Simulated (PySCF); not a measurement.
Isomers of C5H6SSi.

All values: B3LYP/def2-SVPD (PySCF) at GFN2-xTB geometries, gas phase, one conformer each. Core orbitals are frozen in the response; Δα² is half the sum of the squared differences of the principal polarisabilities.

**Question.** Rank by mean static polarisability, lowest first.
A. `[CH:1]#[C:2][SiH:3]([C:4]#[CH:5])[S:6][CH3:7]` with C2–Si3–S6–C7 -58°
B. `C#CC1=CC[SiH2]S1`
C. `[CH:1]#[C:2][C:3]#[C:4][SiH2:5][S:6][CH3:7]` with C4–Si5–S6–C7 58°
D. `C#CC1=C[SiH2]CS1`

**Answer.** A (15.20 Å³), B (15.51 Å³), D (15.74 Å³), C (17.17 Å³).

**Question.** Rank by HOMO–LUMO gap, highest first.
A. `[CH:1]#[C:2][CH2:3][C:4]1=[CH:5][S:6][SiH2:7]1` with C2–C3–C4–C5 -121°
B. `[CH:1]#[C:2][CH:3]([C:4]#[CH:5])[S:6][SiH3:7]` with C2–C3–S6–Si7 61°
C. `[CH:1]#[C:2][C:3]#[C:4][CH2:5][S:6][SiH3:7]` with C4–C5–S6–Si7 -61°
D. `C#CC1=C[SiH2]CS1`
E. `[CH:1]#[C:2][C:3]#[C:4][SiH2:5][S:6][CH3:7]` with C4–Si5–S6–C7 58°

**Answer.** B (5.91 eV), C (5.53 eV), A (5.15 eV), E (4.99 eV), D (4.56 eV).

**Question.** Rank by HOMO energy, lowest first.
A. `[CH:1]#[C:2][C:3]#[C:4][SiH2:5][S:6][CH3:7]` with C4–Si5–S6–C7 58°
B. `[CH:1]#[C:2][CH2:3][C:4]1=[CH:5][S:6][SiH2:7]1` with C2–C3–C4–C5 -121°
C. `[CH:1]#[C:2][CH:3]([C:4]#[CH:5])[S:6][SiH3:7]` with C2–C3–S6–Si7 61°

**Answer.** C (-6.85 eV), A (-6.68 eV), B (-6.01 eV).

All values together:

```
          SMILES  μ (D)  HOMO (eV)  LUMO (eV)  α (Å³)  Δα (Å³)
  C#CC#C[SiH2]SC   1.72      -6.68      -1.68   17.17    13.33
  C#CC#CCS[SiH3]   1.11      -6.81      -1.29   16.98    12.47
C#CCC1=CS[SiH2]1   1.65      -6.01      -0.86   15.07     6.15
C#CC1=CC[SiH2]S1   2.21      -6.10      -1.11   15.51     9.56
C#CC1=C[SiH2]CS1   1.08      -6.10      -1.54   15.74     9.98
 C#C[SiH](C#C)SC   1.91      -6.67      -1.09   15.20     2.90
C#CC(C#C)S[SiH3]   1.24      -6.85      -0.94   15.22     2.45
```

Conformers: `[CH:1]#[C:2][C:3]#[C:4][SiH2:5][S:6][CH3:7]` with C4–Si5–S6–C7 58°; `[CH:1]#[C:2][C:3]#[C:4][CH2:5][S:6][SiH3:7]` with C4–C5–S6–Si7 -61°; `[CH:1]#[C:2][CH2:3][C:4]1=[CH:5][S:6][SiH2:7]1` with C2–C3–C4–C5 -121°; `[CH:1]#[C:2][SiH:3]([C:4]#[CH:5])[S:6][CH3:7]` with C2–Si3–S6–C7 -58°; `[CH:1]#[C:2][CH:3]([C:4]#[CH:5])[S:6][SiH3:7]` with C2–C3–S6–Si7 61°.

Cost: 7 timed runs behind this (TDDFT B3LYP/def2-SVPD; inputs of 13 atoms) took 29 to 70 s of wall time each (median 34 s), on one thread of Arm Neoverse N1 or Arm Neoverse V2. The hosts were shared, so the times are rough.
